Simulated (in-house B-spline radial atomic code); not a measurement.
A calculation on the mendelevium ion Md³⁺: its settings, and results tabulated from the run. Method: Dirac-Hartree-Fock, average of the jj configuration, Fermi nucleus of rms radius 5.89206 fm. Calculated with an all-electron radial atomic-structure program (B-spline basis).

In the input, a minus or plus after the letter marks the j = l - 1/2 or j = l + 1/2 subshell.

Command:
```bash
python run_scf.py task.json out
```
Settings (nuclear radius in fm, mass in u):
```
Z                101
configuration    1s2 2s2 2p6 3s2 3p6 3d10 4s2 4p6 4d10 4f14 5s2 5p6 5d10 5f-6 5f+6 6s2 6p6
hamiltonian      dirac
method           hf
spin_polarised   False
nucleus          fermi
rms_radius       5.89206
atomic_mass      258.09843
speed_of_light   137.035999084
```

Output (hartree, bohr):
```
 radial grid: 77 intervals, B-splines of order 8, outer radius 51.8919 bohr

 iter        energy (Eh)    residual
    1      -35780.047644    2.52e+00
    2      -35787.396195    4.31e-01
    3      -35791.327100    9.34e-02
    4      -35791.488789    3.75e-02
    5      -35791.509783    1.53e-02
    6      -35791.511708    1.12e-03
    7      -35791.511743    3.16e-04
    8      -35791.511746    2.57e-04
    9      -35791.511748    8.80e-06
   10      -35791.511748    1.31e-06
   11      -35791.511748    2.88e-07

 total energy                    -35791.51175
 kinetic                           46362.2211
 electron-nucleus                 -94674.2699
 electron-electron                 12520.5371

 first-order corrections (not in the total)
   Gaunt                            59.4033
   retardation                      -6.1807
   frequency dependence             -1.5808
   self-energy                      51.5576
   Uehling                         -15.0218
   Wichmann-Kroll                    0.8804
   recoil                            0.0409

 orbital      occ     eigenvalue          <r>       <r^2>       <1/r>     <1/r^2>       r_max    small
 1s1/2      2.000     -5391.2218    0.0118112 0.000198892     146.357     63548.9     0.00678  1.59e-01
 2s1/2      2.000     -1053.0617    0.0486395  0.00287999     37.8736     11071.9     0.04181  3.82e-02
 2p1/2      2.000     -1018.1479     0.038831  0.00193992     37.8887     3679.98     0.02897  3.85e-02
 2p3/2      4.000      -791.6207     0.050331  0.00309202     25.4029     889.935     0.03911  3.11e-02
 3s1/2      2.000      -277.7515     0.127253   0.0187129     13.6083      2662.3      0.1187  1.33e-02
 3p1/2      2.000      -261.7368     0.118909   0.0166515     13.5225       927.5      0.1093  1.33e-02
 3p3/2      4.000      -207.8088     0.139386   0.0226367     10.2165     228.691      0.1291  1.11e-02
 3d3/2      4.000      -183.1516     0.119701   0.0168286     10.0983     129.174     0.09863  1.10e-02
 3d5/2      6.000      -172.9274     0.125566   0.0183911     9.50223     111.143      0.1038  1.05e-02
 4s1/2      2.000       -77.0571     0.274416   0.0851635     5.82205     746.006      0.2633  4.98e-03
 4p1/2      2.000       -69.5678     0.271378   0.0839828     5.71496     258.599      0.2585  4.88e-03
 4p3/2      4.000       -54.6962     0.309208    0.108675     4.61418     65.7889      0.2952  4.11e-03
 4d3/2      4.000       -42.9479      0.30289    0.105691     4.43446     35.9855      0.2821  3.87e-03
 4d5/2      6.000       -40.3040     0.313813    0.113209     4.22427     31.0638      0.2923  3.69e-03
 4f5/2      6.000       -24.8356     0.296278    0.101827     3.97868     19.0493      0.2438  3.32e-03
 4f7/2      8.000       -24.0863     0.301757      0.1055      3.8973     18.1952      0.2484  3.24e-03
 5s1/2      2.000       -19.2631     0.560632    0.351402      2.6144     201.136      0.5363  1.69e-03
 5p1/2      2.000       -16.0986     0.577671    0.374859      2.5015     67.0155       0.547  1.59e-03
 5p3/2      4.000       -12.2227     0.655743    0.482708     2.09136     17.3059      0.6186  1.30e-03
 5d3/2      4.000        -7.5495     0.717986    0.585846     1.86691     8.47279      0.6545  1.07e-03
 5d5/2      6.000        -6.8833     0.744477    0.629601     1.78465     7.29332      0.6772  1.01e-03
 5f5/2      6.000        -1.6729      1.00471     1.21022     1.30982     2.94065      0.7913  5.79e-04
 5f7/2      6.000        -1.5605      1.03869     1.29975     1.26951     2.75157      0.8086  5.50e-04
 6s1/2      2.000        -3.8052      1.23613     1.70976     1.09256      41.153       1.128  4.15e-04
 6p1/2      2.000        -2.7572      1.34952     2.04725    0.991514     12.3889        1.21  3.51e-04
 6p3/2      4.000        -2.0636      1.59835     2.86974    0.806386     2.88695       1.416  2.44e-04

 Slater integrals (Eh)
   F0(5f5/2,5f5/2)               0.905045
   F2(5f5/2,5f5/2)               0.452622
   F4(5f5/2,5f5/2)               0.296761
   F0(5f5/2,5f7/2)               0.890490
   F2(5f5/2,5f7/2)               0.444244
   F4(5f5/2,5f7/2)               0.290878
   G2(5f5/2,5f7/2)               0.443405
   G4(5f5/2,5f7/2)               0.290440
   G6(5f5/2,5f7/2)               0.213619
   F0(5f5/2,6p1/2)               0.744306
   G2(5f5/2,6p1/2)               0.231382
   F0(5f5/2,6p3/2)               0.656197
   F2(5f5/2,6p3/2)               0.268217
   G2(5f5/2,6p3/2)               0.151472
   G4(5f5/2,6p3/2)               0.115002
   F0(5f7/2,5f7/2)               0.876573
   F2(5f7/2,5f7/2)               0.436684
   F4(5f7/2,5f7/2)               0.285670
   F6(5f7/2,5f7/2)               0.209984
   F0(5f7/2,6p1/2)               0.736802
   G4(5f7/2,6p1/2)               0.175276
   F0(5f7/2,6p3/2)               0.651131
   F2(5f7/2,6p3/2)               0.271879
   G2(5f7/2,6p3/2)               0.160828
   (list cut)
```


For the Dirac Hamiltonian the kinetic term is c α·p + (β - 1)c².

Run time: the run behind this took 1.5 s on one thread (processor not recorded).
